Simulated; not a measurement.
Reactions of CH5BClGaO, SMILES `B[CH](Cl)[GaH][OH]`.

Calculated with an electronic-structure code (gas phase, PBE0-D4/def2-TZVP geometries, no zero-point term in ΔE). CCSD(T)/CBS adds triple-zeta CCSD(T) − MP2 to the extrapolated MP2 energy (def2 sets, frozen cores). This one scheme is used for every species. DFT in def2-TZVPP. For Ga, Se outer-core shells are correlated without core-valence functions, which leaves a few kJ/mol of doubt a bond. Scalar relativity is left out up to krypton. One conformer a species, not always the lowest. Close contacts that the SMILES don't draw, and that count in the energies: Cl···B 2.10 Å in `B[CH](Cl)[GaH][OH]`; Cl···B 2.13 Å in `BC(Cl)CC`; Ga···Cl 2.52 Å in `B[CH](Cl)[GaH2]`; Cl···B 2.13 Å in `BC(C)Cl`.

| reaction | ωB97M-V (eV) | CCSD/CBS(def2) (eV) | PBE-D4 (eV) | CCSD(T)/CBS(def2) (eV) |
| --- | --- | --- | --- | --- |
| `B[CH](Cl)[GaH][OH]` + `C=NC[SiH3]` → `C=N[CH2][GaH][OH]` + `BC([SiH3])Cl` | -0.09 | -0.10 | -0.05 | -0.07 |
| `B[CH](Cl)[GaH][OH]` + `CC[SiH2]O` → `O[SiH2][GaH][OH]` + `BC(Cl)CC` | -0.01 | 0.03 | -0.13 | 0.03 |
| `B[CH](Cl)[GaH][OH]` + `[F][Zn][GaH2]` → `[OH][GaH][GaH2]` + `B[CH](Cl)[Zn][F]` | -0.02 | -0.03 | -0.09 | -0.03 |
| `B[CH](Cl)[GaH][OH]` + `[GaH3]` → `B[CH](Cl)[GaH2]` + `[OH][GaH2]` | -0.44 | -0.43 | -0.47 | -0.45 |
| `B[CH](Cl)[GaH][OH]` + `[SiH3][CH2][GaH2]` → `[OH][GaH][CH2][SiH3]` + `B[CH](Cl)[GaH2]` | -0.44 | -0.43 | -0.46 | -0.45 |
| `B[CH](Cl)[GaH][OH]` + `NBO` → `[NH2][GaH][OH]` + `BC(Cl)BO` | 0.44 | 0.38 | 0.53 | 0.42 |
| `B[CH](Cl)[GaH][OH]` + H₂Se → `[OH][GaH][SeH]` + `BCCl` | -1.11 | -1.16 | -1.03 | -1.09 |
| `B[CH](Cl)[GaH][OH]` + dimethyl ether → `C[O][GaH][OH]` + `BC(C)Cl` | -1.22 | -1.24 | -1.18 | -1.24 |
| `B[CH](Cl)[GaH][OH]` + `[GaH3]` → `[OH][GaH][GaH2]` + `BCCl` | -0.43 | -0.50 | -0.42 | -0.42 |
| `B[CH](Cl)[GaH][OH]` + `CBNC` → `B[CH](Cl)[GaH2]` + `CBNCO` | 0.88 | 0.97 | 0.85 | 0.97 |

Largest T1 diagnostic: 0.016, for `[F][Zn][GaH2]`.

Wall times of runs on species here (3 to 13 atoms): PBE-D4/def2-TZVPP single point (26 runs), 0.8 to 12 s each on 2 to 4 threads; B97M-V/def2-TZVPP single point (20 runs), 2.3 to 21 s each on 2 to 4 threads; PBE0-D4/def2-TZVP relaxation (26 runs), 2.3 s to 2.3 min each on 2 to 4 threads, plus one NVIDIA H100 GPU for 2 of the runs; PBE0-D4/def2-TZVP vibrational analysis (20 runs), 4.5 s to 4.4 min each on 2 to 4 threads, plus one NVIDIA H100 GPU for 2 of the runs. They ran on various AMD EPYC, Arm Neoverse and Intel Xeon processors (where recorded). Some hosts and some GPUs were shared with other jobs. The program was a development build.
